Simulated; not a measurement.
The bohrium ion Bh4+, 103 electrons, occupied as [Rn] 5f13 6d3 7s1 (not the ground configuration).

All-electron calculation, scalar-relativistic Kohn-Sham, LDA (Slater exchange, Perdew-Wang correlation), spin-polarised, spherical densities, finite nucleus; open shells are filled with parallel spins first (spin-orbit coupling, left out, can overturn this in heavy ions); Fermi nuclear charge, rms radius 5.97 fm (estimated from 0.836 A^(1/3) + 0.57 fm). Program: a radial shooting solver on a logarithmic mesh with Libxc functionals.

Energy parts (hartree):
part                        energy
total                  -41455.4787
kinetic                 52850.7321
electron-nucleus      -108504.2844
Hartree                 14802.0156
exchange-correlation     -603.9420

Orbitals (lengths in bohr, moments of r in powers of bohr; r(max) is where P^2 peaks):
orbital  occ.  eigenvalue (hartree)      <r^2>    r(max)
1s up       1             -6239.860  0.0001651  0.005946
1s down     1             -6239.859  0.0001651  0.005946
2s up       1             -1243.833   0.002415   0.03750
2s down     1             -1243.829   0.002415   0.03750
2p up       3             -964.9973   0.002398   0.03390
2p down     3             -964.9928   0.002398   0.03390
3s up       1             -330.2713    0.01561    0.1077
3s down     1             -330.2612    0.01561    0.1077
3p up       3             -255.3200    0.01809    0.1147
3p down     3             -255.3092    0.01809    0.1147
3d up       5             -205.1456    0.01533   0.09467
3d down     5             -205.1353    0.01533   0.09467
4s up       1             -93.02247    0.07004    0.2387
4s down     1             -93.01271    0.07004    0.2387
4p up       3             -68.70863    0.08641    0.2633
4p down     3             -68.69931    0.08640    0.2633
4d up       5             -49.60523    0.09315    0.2658
4d down     5             -49.59483    0.09314    0.2658
4f up       7             -31.17876    0.08548    0.2249
4f down     7             -31.16638    0.08546    0.2249
5s up       1             -24.30031     0.2751    0.4786
5s down     1             -24.27034     0.2750    0.4785
5p up       3             -16.28996     0.3630    0.5427
5p down     3             -16.25597     0.3628    0.5426
5d up       5              -9.48198     0.4744    0.5995
5d down     5              -9.44510     0.4738    0.5994
5f up       7              -3.22190     0.7759    0.6825
5f down     6              -3.17654     0.7683    0.6819
6s up       1              -5.42218      1.203    0.9691
6s down     1              -5.36522      1.194    0.9676
6p up       3              -3.36905      1.851     1.171
6p down     3              -3.29138      1.829     1.167
6d up       3              -1.73269      3.449     1.526
6d down     0              -1.63269      3.452     1.513
7s up       1              -1.63739      5.771     2.132
7s down     0              -1.53841      5.951     2.140

The highest occupied level is 7s up at -44.556 eV. The electron density at the nucleus is 2.554e+07 e/bohr^3 (large components only).

Timing: the run behind this took 0.47 s (wall time) on one thread (processor not recorded).
